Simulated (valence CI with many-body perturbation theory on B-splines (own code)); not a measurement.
E1 line list for Ts¹¹²⁺

Method: configuration interaction combined with many-body perturbation theory (CI+MBPT): three valence electrons over a frozen Dirac-Fock core [He], radial functions for each j: 11 s, 11 p, 10 d, 8 f, 5 g, 2 h, with the one-electron correlation potential Σ1, the two-electron term Σ2, the three-electron term Σ3, Breit, model QED; selected CI, second order for the rest, scaled by the run's own slope (own B-spline code, finite nucleus).

No measured spectrum was set against this ion. As an estimate, large intervals hold to a few tenths of a per cent, small ones and those within an open d or f shell to about a per cent. The start configuration was taken from a lighter ion of the sequence.

Lines 1 to 50 of 600 in falling wavelength, among levels below 56301 eV, chosen from the strongest by gf and those to the six lowest levels. Wavelengths and rates use the calculated energies. Electric multipoles are in the length gauge, E1 and E2 with the static RPA response of the core. Weak lines are less certain than strong ones. Lines between different terms over intervals too small for the method are left out, as are lines whose strength nearly cancels. Where a level lies close to another of its J and parity, the split of strength between their lines is uncertain. The highest levels of a list are the least certain.

Levels are named by their leading jj configuration (3d3/2^4 stands for four electrons in 3d with j = 3/2), which in mixed levels can hold well under half, so a name can repeat and another be missing. Letters in brackets count levels of one name in rising energy.

```csv
λ vac (nm),Upper,Lower,A (s⁻¹),S (a.u.) with core polarisation,S without
43.17,(2s 2p1/2 6g9/2) J=7/2,(2s 2p1/2 6f7/2) J=5/2,1.30e+09,4.14e-01,4.14e-01
42.79,(2s 2p1/2 6g9/2) J=9/2 [b],(2s 2p1/2 6f7/2) J=7/2 [b],1.36e+09,5.25e-01,5.25e-01
42.45,(2s 2p1/2 6g9/2) J=11/2,(2s 2p1/2 6f7/2) J=9/2,1.47e+09,6.64e-01,6.64e-01
42.21,(2s^2 6g9/2) J=9/2,(2s^2 6f7/2) J=7/2,1.49e+09,5.53e-01,5.53e-01
42.00,(2s 2p1/2 6g9/2) J=9/2 [a],(2s 2p1/2 6f7/2) J=7/2 [a],1.13e+09,4.12e-01,4.12e-01
25.41,(2s^2 6g7/2) J=7/2,(2s^2 6f5/2) J=5/2,6.55e+09,4.24e-01,4.24e-01
25.35,(2s 2p1/2 6g7/2) J=9/2,(2s 2p1/2 6f5/2) J=7/2,6.60e+09,5.30e-01,5.30e-01
25.31,(2s 2p1/2 6g7/2) J=7/2 [a],(2s 2p1/2 6f5/2) J=5/2 [a],6.64e+09,4.25e-01,4.25e-01
25.27,(2s 2p1/2 6g7/2) J=7/2 [b],(2s 2p1/2 6f5/2) J=5/2 [b],6.12e+09,3.90e-01,3.90e-01
25.19,(2s 2p1/2 6g7/2) J=5/2,(2s 2p1/2 6f5/2) J=3/2,5.99e+09,2.84e-01,2.84e-01
24.27,(2s 2p1/2 6f7/2) J=5/2,(2s 2p1/2 6d5/2) J=3/2,8.98e+09,3.80e-01,3.80e-01
24.16,(2s 2p1/2 6f7/2) J=7/2 [b],(2s 2p1/2 6d5/2) J=5/2 [b],9.40e+09,5.23e-01,5.23e-01
24.03,(2s 2p1/2 6f7/2) J=7/2 [a],(2s 2p1/2 6d5/2) J=5/2 [a],1.04e+10,5.69e-01,5.69e-01
23.87,(2s 2p1/2 6f7/2) J=9/2,(2s 2p1/2 6d5/2) J=7/2,1.06e+10,7.12e-01,7.12e-01
23.65,(2s^2 6f7/2) J=7/2,(2s^2 6d5/2) J=5/2,1.09e+10,5.69e-01,5.69e-01
14.67,(2p1/2^2 5g7/2) J=7/2,(2p1/2^2 5f5/2) J=5/2,1.06e+10,1.33e-01,1.33e-01
14.62,(2s 2p1/2 5g7/2) J=7/2 [a],(2s 2p1/2 5f5/2) J=5/2 [a],1.08e+10,1.33e-01,1.33e-01
14.54,(2s^2 5g7/2) J=7/2,(2s^2 5f5/2) J=5/2,1.08e+10,1.31e-01,1.31e-01
14.46,(2s 2p1/2 5g7/2) J=9/2,(2s 2p1/2 5f5/2) J=7/2,1.11e+10,1.66e-01,1.66e-01
14.12,(2p1/2^2 5f7/2) J=7/2,(2p1/2^2 5d5/2) J=5/2,2.11e+10,2.34e-01,2.34e-01
13.90,(2s 2p1/2 5f7/2) J=5/2,(2s 2p1/2 5d5/2) J=3/2,1.96e+10,1.56e-01,1.56e-01
13.90,(2s 2p1/2 5f7/2) J=7/2 [b],(2s 2p1/2 5d5/2) J=5/2 [b],2.03e+10,2.15e-01,2.15e-01
13.84,(2s 2p1/2 5f7/2) J=7/2 [a],(2s 2p1/2 5d5/2) J=5/2 [a],2.23e+10,2.34e-01,2.34e-01
13.82,(2s 2p1/2 5f7/2) J=9/2,(2s 2p1/2 5d5/2) J=7/2,2.25e+10,2.93e-01,2.93e-01
13.43,(2s^2 5f7/2) J=7/2,(2s^2 5d5/2) J=5/2,2.08e+10,1.99e-01,1.99e-01
11.36,(2s 2p1/2 6f5/2) J=3/2,(2s 2p1/2 6d3/2) J=1/2,6.79e+10,1.97e-01,1.97e-01
11.24,(2s 2p1/2 6f5/2) J=5/2 [b],(2s 2p1/2 6d3/2) J=3/2 [b],7.85e+10,3.30e-01,3.30e-01
11.15,(2s 2p1/2 6f5/2) J=5/2 [a],(2s 2p1/2 6d3/2) J=3/2 [a],9.60e+10,3.94e-01,3.94e-01
11.09,(2s^2 6f5/2) J=5/2,(2s^2 6d3/2) J=3/2,9.76e+10,3.94e-01,3.94e-01
11.06,(2s 2p1/2 6f5/2) J=7/2,(2s 2p1/2 6d3/2) J=5/2,9.83e+10,5.26e-01,5.26e-01
10.75,(2s 2p1/2 6d5/2) J=7/2,(2s 2p1/2 6p3/2) J=5/2,1.25e+11,6.12e-01,6.12e-01
10.73,(2s 2p1/2 6d5/2) J=3/2,(2s 2p1/2 6p3/2) J=1/2,9.37e+10,2.29e-01,2.29e-01
10.72,(2s 2p1/2 6d5/2) J=5/2 [a],(2s 2p1/2 6p3/2) J=3/2 [a],1.26e+11,4.59e-01,4.59e-01
10.71,(2s 2p1/2 6d5/2) J=5/2 [b],(2s 2p1/2 6p3/2) J=3/2 [b],1.07e+11,3.87e-01,3.87e-01
10.64,(2s^2 6d5/2) J=5/2,(2s^2 6p3/2) J=3/2,1.29e+11,4.58e-01,4.58e-01
7.316,(2p1/2^2 4f7/2) J=7/2,(2p1/2^2 4d5/2) J=5/2,4.24e+10,6.56e-02,6.56e-02
7.149,(2s 2p1/2 4f7/2) J=7/2 [a],(2s 2p1/2 4d5/2) J=5/2 [a],4.49e+10,6.48e-02,6.48e-02
7.066,(2s 2p1/2 4f7/2) J=9/2,(2s 2p1/2 4d5/2) J=7/2,4.71e+10,8.21e-02,8.21e-02
7.041,(2s^2 4f7/2) J=7/2,(2s^2 4d5/2) J=5/2,4.72e+10,6.50e-02,6.50e-02
6.511,(2s 2p1/2 5f5/2) J=3/2,(2s 2p1/2 5d3/2) J=1/2,1.48e+11,8.09e-02,8.09e-02
6.499,(2s 2p1/2 5f5/2) J=5/2 [b],(2s 2p1/2 5d3/2) J=3/2 [b],1.65e+11,1.34e-01,1.34e-01
6.484,(2p1/2^2 5f5/2) J=5/2,(2p1/2^2 5d3/2) J=3/2,2.01e+11,1.62e-01,1.62e-01
6.446,(2s 2p1/2 5f5/2) J=5/2 [a],(2s 2p1/2 5d3/2) J=3/2 [a],2.01e+11,1.60e-01,1.60e-01
6.445,(2s 2p1/2 5f5/2) J=7/2,(2s 2p1/2 5d3/2) J=5/2,2.04e+11,2.16e-01,2.16e-01
6.445,(2s^2 5f5/2) J=5/2,(2s^2 5d3/2) J=3/2,1.98e+11,1.57e-01,1.57e-01
6.250,(2p1/2^2 5d5/2) J=5/2,(2p1/2^2 5p3/2) J=3/2,2.89e+11,2.09e-01,2.09e-01
6.244,(2s 2p1/2 5d5/2) J=7/2,(2s 2p1/2 5p3/2) J=5/2,2.57e+11,2.47e-01,2.47e-01
6.192,(2s 2p1/2 5d5/2) J=5/2 [a],(2s 2p1/2 5p3/2) J=3/2 [a],2.96e+11,2.08e-01,2.08e-01
6.187,(2s 2p1/2 5d5/2) J=5/2 [b],(2s 2p1/2 5p3/2) J=3/2 [b],2.50e+11,1.76e-01,1.76e-01
6.181,(2s 2p1/2 5d5/2) J=3/2,(2s 2p1/2 5p3/2) J=1/2,2.23e+11,1.04e-01,1.04e-01
```

Timing: the calculation behind this took 1.9 min of wall time on one thread of Arm Neoverse V2. The host was shared with other jobs.
